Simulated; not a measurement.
PBE against PBE0 for C2H8AlN (SMILES C[CH2][AlH][NH2]), multiplicity 1. Each level is taken at its own relaxed geometries (where no basis is named, def2-TZVP; DFT functionals carry a dispersion term only where D3 is named).

The structure compared is the lowest at PBE0 among those that both levels reach and that pass the checks made (modes over 15 cm⁻¹, clear bonding, no singlet with degenerate open orbitals and, where defined, T1 under 0.022 for singlets or 0.03 for open shells and <S²> within 0.1 of the pure value). Its geometry at PBE0:

```xyz
12

C     -1.5838    -0.0642     0.2899
C     -0.6268    -0.5766    -0.7864
Al     1.2685    -0.1401    -0.5456
N      1.7810     0.8007     0.8653
H     -2.6225    -0.3452     0.0894
H     -1.5571     1.0264     0.3682
H     -1.3304    -0.4601     1.2775
H     -0.7092    -1.6681    -0.8758
H     -0.9328    -0.2021    -1.7725
H      2.4097    -0.5850    -1.5581
H      2.7330     1.0654     1.0608
H      1.1704     1.1488     1.5870
```
Charge 0, spin multiplicity 1.

```json
[
 {"quantity": "C[CH2][AlH][NH2] (C1) above C[CH2][AlH][NH2] (Cs) [another conformation, C–C–Al–N torsions 157° against 0°] (kcal/mol)", "PBE": "0.3", "PBE0": "0.3", "PBE − PBE0": "0.0"},
 {"quantity": "mean Al–H bond (Å)", "PBE": "1.598", "PBE0": "1.589", "PBE − PBE0": "+0.009"},
 {"quantity": "mean C–Al bond (Å)", "PBE": "1.972", "PBE0": "1.960", "PBE − PBE0": "+0.012"},
 {"quantity": "mean C–C bond (Å)", "PBE": "1.538", "PBE0": "1.529", "PBE − PBE0": "+0.009"},
 {"quantity": "mean C–H bond (Å)", "PBE": "1.103", "PBE0": "1.096", "PBE − PBE0": "+0.007"},
 {"quantity": "mean N–Al bond (Å)", "PBE": "1.785", "PBE0": "1.772", "PBE − PBE0": "+0.014"},
 {"quantity": "mean N–H bond (Å)", "PBE": "1.016", "PBE0": "1.007", "PBE − PBE0": "+0.009"},
 {"quantity": "highest mode (cm⁻¹)", "PBE": "3581", "PBE0": "3695", "PBE − PBE0": "-115"},
 {"quantity": "harmonic zero-point energy (kcal/mol)", "PBE": "59.08", "PBE0": "60.88", "PBE − PBE0": "-1.81"}
]
```

Energy differences are electronic, without zero-point terms. The ab initio and DFT runs are restricted. Only some starts were tried; other isomers or loose complexes may lie lower. Modes are matched by rank, not by symmetry. 

PBE0 is itself an approximate functional, so these are differences between two approximations. Differences are taken before rounding.
Bonds are judged by distance (1.2 times the sum of covalent radii, 1.32 for bridging hydrogen, 1.5 where pieces are held stiffly; atoms across a flat four-ring of two O, N, S or halogen bridges, and doubly bridged s-block atoms, are not joined).
